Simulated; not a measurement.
Species: GeH2F, charge 0, doublet. GeH2F (SMILES [F][GeH2], doublet).
B3LYP-D3(BJ)/def2-TZVP minimum from the program:
```
Ge
F 1 1.7587
H 1 1.5548 2 105.00
H 1 1.5548 3 113.00 2 113.87
```
Charge 0, spin multiplicity 2.

Atomisation energy term by term, kcal/mol (programs: the program). UHF or UKS for unpaired electrons; spin-orbit terms are left out. Correlated methods leave the cores frozen (noble-gas shells, and filled d and f shells in the p block). No relativity. CBS(X,Y): correlation extrapolated as X^-3, Hartree-Fock from the larger set (Q,5: extrapolated as (X+1)exp(-9√X)). A bracket is a step between two methods taken in the basis named. Where a partner has so few electrons that a lower coupled-cluster level is exact, that level stands in.

```json
[
 {"term": "Hartree-Fock", "basis": "CBS(cc-pVQZ,cc-pV5Z)", "kcal/mol": "176.17"},
 {"term": "CCSD correlation", "basis": "CBS(cc-pVQZ,cc-pV5Z)", "kcal/mol": "67.45"},
 {"term": "(T)", "basis": "CBS(cc-pVQZ,cc-pV5Z)", "kcal/mol": "4.10"},
 {"term": "CCSDT(Q) - CCSD(T)", "basis": "cc-pVTZ", "kcal/mol": "0.12"},
 {"term": "CCSDTQ - CCSDT(Q)", "basis": "cc-pVDZ", "kcal/mol": "-0.05"},
 {"term": "minus zero-point energy", "basis": "B3LYP-D3(BJ)/def2-TZVP, harmonic", "kcal/mol": "-9.85"},
 {"term": "sum: D0", "basis": "", "kcal/mol": "237.9"}
]
```

The step beyond CCSD(T) by other levels: CCSDTQ in cc-pVDZ 0.44; CCSDT(Q) in cc-pVDZ 0.49 kcal/mol.
